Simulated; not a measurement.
`CO[SiH2][SiH2]Cl` + `C=CCN` → `C=CCN[SiH2]Cl` + `CO[SiH3]`  (cleavage of the Si–Si bond)

Calculated with an electronic-structure code (gas phase, PBE0-D4/def2-TZVP geometries, no zero-point term in ΔE). CCSD(T)/CBS is the MP2 limit (def2-TZVPP, def2-QZVPP) plus CCSD(T) − MP2 in def2-TZVPP, frozen cores. Functionals use def2-TZVPP. One conformer a species, not always the lowest.

```csv
level,ΔE (kJ/mol)
PBE-D4,-66.0
PBE0-D4,-71.0
B2PLYP,-83.4
PBE,-63.5
PBE0,-68.8
SCS-MP2/def2-TZVPP,-90.1
HF/def2-QZVPP,-89.8
MP2/CBS(def2),-90.3
```

Q: What does CCSD(T)/CBS give? (An estimate is asked.)

A: Computed: -81.0 kJ/mol. The listed levels differ from it by 15.0, 10.0, -2.4, 17.5, 12.2, -9.1, -8.8, -9.3 kJ/mol.

Largest T1 diagnostic among the species: 0.011.

The D4 term adds −3.7 kJ/mol with B3LYP and −2.1 kJ/mol with PBE0; it sums over pairs of atoms, weighted by their polarisabilities, and B3LYP, whose exchange is more repulsive, gets the larger term. From PBE to PBE0 (25 % exact exchange), in def2-TZVPP and without D4, ΔE moves by −5.4 kJ/mol.

B3LYP here is the variant with VWN-RPA as its local correlation; programs differ in this.

CCSD(T)/CBS has its own doubt, a few kJ/mol and more with outer-core shells, so smaller differences from it don't rank the levels.

Wall-clock times of runs on species here (9 to 14 atoms): PBE-D4/def2-TZVPP single point (4 runs), 2 to 23 s each on 2 to 4 threads, plus one NVIDIA H100 GPU for one of the runs; PBE0-D4/def2-TZVP vibrational analysis (3 runs), 80 s to 3.2 min each on 2 to 4 threads. They ran on AMD EPYC 7R13 or Arm Neoverse V1 (where recorded). Some hosts and some GPUs were shared with other jobs. The program was a development build.
